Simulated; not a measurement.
Input and output for BMe2(k2-BH4) (C2H10B2).

```yaml
crystal:
  periodic: [false, false, false]
  atoms:
    - {symbol: B, position_ang: [0.042633, -0.037170, 0.030066]}
    - {symbol: B, position_ang: [-1.152693, 0.996098, -0.813390]}
    - {symbol: C, position_ang: [-0.233981, -0.484773, 1.521906]}
    - {symbol: C, position_ang: [1.355541, -0.484741, -0.730466]}
    - {symbol: H, position_ang: [-0.238175, -1.585413, 1.592379]}
    - {symbol: H, position_ang: [-1.181981, -0.112167, 1.935717]}
    - {symbol: H, position_ang: [0.584090, -0.141612, 2.177277]}
    - {symbol: H, position_ang: [1.416907, -1.585468, -0.763430]}
    - {symbol: H, position_ang: [2.247434, -0.147331, -0.176275]}
    - {symbol: H, position_ang: [1.430417, -0.107506, -1.760449]}
    - {symbol: H, position_ang: [-2.151505, 1.333858, -0.228438]}
    - {symbol: H, position_ang: [-0.936082, 1.334592, -1.950218]}
    - {symbol: H, position_ang: [-1.057873, -0.298016, -0.746990]}
    - {symbol: H, position_ang: [-0.124732, 1.319659, -0.087701]}
basis:
  gaussian: {orbitals: 6-31G}
hamiltonian: {xc: {name: wB97M-V}}
scf: {omitted_lower_state_checks: [starts]}
```

```sh
$ dft run in.yaml --threads 2 --pin off --events-out ev --progress --plain --max-ram 4352MiB
```

Output, abridged:

```
Functional definition: wB97M-V
826 factors; integrals over basis functions are off by at most 2.0e-4 eV
286 factors; integrals over basis functions are off by at most 4.0e-6 eV
mean field evaluation 1: about -3583.1763 eV, gradient 3.4e1 eV
mean field evaluation 2: about -3584.8793 eV, gradient 2.2e1 eV
mean field evaluation 4: about -3586.1036 eV, gradient 6.1e-1 eV
mean field evaluation 8: about -3586.0828 eV, gradient 6.4e-3 eV
mean field -3586.08283577 eV, -131.7861134802 hartree, gradient 2.7e-5 eV, S^2 0.000000; 0 other end points of the search recorded, 0 dependent functions left out
reference -3586.08286821 eV, -131.7861146724 hartree; 16, 16 occupied and 40, 40 virtual orbitals, 826 factors
Total energy: -3586.08286821 eV, -131.7861146724 hartree
Checks for a lower state left out: starts
```

It took 4.5 s on 2 threads of Arm Neoverse V1 on a shared host.
